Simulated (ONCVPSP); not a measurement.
**Ca (Z = 20): ONCV pseudisation with PBE, scalar-relativistic reference atom.**

ONCVPSP 4.0.1 input, shortened (lines: element, Z, core and valence counts, functional; n l f; lmax; l rc ep ncon nbas qcut; lloc lpopt rc5 dvloc0; l nproj debl; icmod fcfact rcfact), PBE, scalar-relativistic:

```
  Ca 20.00    4    3        4      upf
    1    0    2.00
    2    0    2.00
    2    1    6.00
    3    0    2.00
    3    1    6.00
    3    2    0.50
    4    0    1.50
    2
    0    3.90    0.00    4    9    1.90
    1    1.70    0.00    5   10    8.80
    2    3.10    0.00    4    8    4.00
    4    1    1.55    1.00
    0    1    1.00
    1    2    1.20
    2    2    2.50
    3    3.25    1.25
```

All-electron outer shells of the reference configuration (PBE, scalar-relativistic, ld1.x):

```csv
shell,level (eV),outermost node (bohr),outermost maximum (bohr)
3s,-45.60,0.45,0.99
3p,-26.61,0.42,1.06
4s,-3.44,1.44,3.51
3d,-1.10,–,1.32
```

Does the generator finish with these settings?

Yes, a potential is produced and its reference levels are reproduced.

Estimate the cutoffs (Ha) at which the residual kinetic energy of the hardest occupied pseudo-wave falls to 1 and 0.1 mHa per electron.

14 Ha and 21 Ha.

What does a ghost test show?

Ghosts flagged at negative energy: s at -14.7 eV; no localised positive-energy state flagged. A true bound ghost makes a file unfit for plane-wave use.

Which valence shell sets the plane-wave cutoff?

3p: 14 Ha for 1 mHa per electron, against 7 Ha for 3d.

Its largest configuration-test error is +51 meV (3p6 3d0 4s1). 1 of 4 tests not solved or not reliable.

Run time: the ONCVPSP run behind this needed 5 s (wall time) on one thread (processor not recorded).
